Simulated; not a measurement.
All-electron atom: Bh8+ in [Rn] 5f(5/2: 6, 7/2: 7). Method: Dirac Kohn-Sham, BLYP, spin-unpolarised, spherical densities, finite nucleus; Fermi nuclear charge, rms radius 5.97 fm (estimated from 0.836 A^(1/3) + 0.57 fm); computed with a radial shooting solver on a logarithmic mesh with Libxc functionals.

Radial electron density D(r) = 4 pi r^2 rho(r):

```
   r/bohr * D(r) (the largest magnitude, 216, reaches the edge; | marks zero)
 0.001287 |                 *
 0.001717 |                       *
  0.00229 |                              *
 0.003055 |                                    *
 0.004074 |                                          *
  0.00539 |                                              *
  0.00719 |                                              *
 0.009589 |                                           *
  0.01279 |                                       *
  0.01706 |                                        *
  0.02275 |                                              *
  0.03035 |                                                     *
  0.04047 |                                                   *
  0.05398 |                                            *
    0.072 |                                               *
  0.09603 |                                                      *
   0.1281 |                                            *
   0.1708 |                                    *
   0.2278 |                                         *
   0.3039 |                              *
   0.4053 |                *
   0.5363 |               *
   0.7153 |            *
    0.954 |      *
    1.272 |  *
    1.697 |*
    2.263 *
    3.019 *
    4.026 *
```

D(r) has 5 maxima, at r = 0.00633, 0.0331, 0.0953, 0.228, 0.519 bohr, and minima at 0.0144, 0.0585, 0.165, 0.461 bohr, inside which lie 2.19, 10.64, 30.36, 63.97 electrons.

Cost: the calculation behind this took 0.14 s (wall time) on one thread (processor not recorded).
